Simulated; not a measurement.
Cs, 55 electrons, occupied as [Xe] 6s1. Method: scalar-relativistic Kohn-Sham, B86b exchange with PBE correlation, spin-polarised, spherical densities, finite nucleus; open shells are filled with parallel spins first (spin-orbit coupling, left out, can overturn this in heavy ions); Fermi nuclear charge, rms radius 4.8041 fm; computed with a radial shooting solver on a logarithmic mesh with Libxc functionals.

Radial electron density D(r) = 4 pi r^2 rho(r):

```
   r/bohr * D(r) (the largest magnitude, 92.7, reaches the edge; | marks zero)
 0.003941 |           *
 0.004625 |              *
 0.005471 |                 *
 0.006421 |                     *
 0.007595 |                         *
 0.008913 |                              *
  0.01046 |                                  *
  0.01237 |                                      *
  0.01452 |                                        *
  0.01704 |                                         *
  0.02016 |                                         *
  0.02365 |                                        *
  0.02776 |                                      *
  0.03284 |                                    *
  0.03853 |                                     *
  0.04522 |                                       *
  0.05349 |                                            *
  0.06277 |                                                  *
  0.07367 |                                                      *
  0.08714 |                                                      *
   0.1023 |                                                  *
     0.12 |                                            *
    0.142 |                                       *
   0.1666 |                                        *
   0.1971 |                                            *
   0.2313 |                                              *
   0.2714 |                                          *
    0.321 |                                *
   0.3767 |                     *
   0.4421 |               *
    0.523 |                *
   0.6137 |                 *
   0.7202 |                 *
    0.852 |             *
   0.9998 |        *
    1.173 |     *
    1.388 |   *
    1.629 |   *
    1.911 |  *
    2.261 | *
    2.653 |*
    3.114 |*
    3.683 *
    4.322 *
    5.113 *
        6 *
    7.041 *
    8.329 *
    9.775 *
    11.47 *
    13.57 *
    15.92 *
```

D(r) has 4 maxima, at r = 0.0183, 0.0804, 0.229, 0.649 bohr, and minima at 0.0353, 0.151, 0.475 bohr, inside which lie 1.97, 11.16, 28.92 electrons.

Timing: the run behind this took 0.25 s (wall time) on one thread (processor not recorded).
